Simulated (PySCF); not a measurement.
A calculated (PBE, PySCF 2.14, aug-cc-pVTZ-DK3, the spin-free X2C one-electron Hamiltonian (Gaussian nucleus)) atom or ion has these occupied shells.

```csv
shell,electrons,orbital energy (eV),"rms radius, mean of both spins (bohr)"
1s α,1,-92823.8,0.0175
1s β,1,-92823.8,0.0175
2s α,1,-16753.2,0.0706
2s β,1,-16753.1,0.0706
2p α,3,-14378.4,0.0653
2p β,3,-14378.4,0.0653
3s α,1,-4068.0,0.180
3s β,1,-4068.0,0.180
3p α,3,-3387.6,0.183
3p β,3,-3387.6,0.183
3d α,5,-2676.8,0.168
3d β,5,-2676.7,0.168
4s α,1,-946.86,0.393
4s β,1,-946.81,0.393
4p α,3,-722.37,0.420
4p β,3,-722.31,0.420
4d α,5,-458.66,0.445
4d β,5,-458.60,0.445
4f α,7,-173.94,0.466
4f β,7,-173.87,0.466
5s α,1,-172.59,0.859
5s β,1,-172.46,0.859
5p α,3,-108.31,0.975
5p β,3,-108.14,0.975
5d α,5,-34.775,1.26
5d β,5,-34.347,1.26
6s α,1,-18.302,2.16
6p α,3,-6.789,2.95
6p β,2,-5.664,2.95
```

Problem. Name the element and its charge.

Solution. Po (polonium, neutral), in [Xe] 4f14 5d10 6s1 6p5, high-spin 3P determinant (an excited configuration).
